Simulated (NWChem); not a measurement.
```tsv
	SMILES	formula	geometry optimised at
A	[SiH]1(O[SiH2]O1)C	CH6O2Si2	PBE-D3(BJ)/def2-SVP
B	CO[SiH](N)Cl	CH6ClNOSi	PBE0/def2-SVP
C	C1OB(C=N1)N	C2H5BN2O	PBE0/def2-SVP
D	[F][GeH2][F]	GeH2F2	PBE0/def2-SVP
```

### Question
Rank by vertical ionisation energy (ΔSCF), lowest first, as NWChem gives it at LRC-wPBEh/def2-SVP. Flexible species stand in one conformer each, which need not be the lowest.

### Answer
C (9.79 eV), B (10.18 eV), A (10.52 eV), D (12.65 eV)
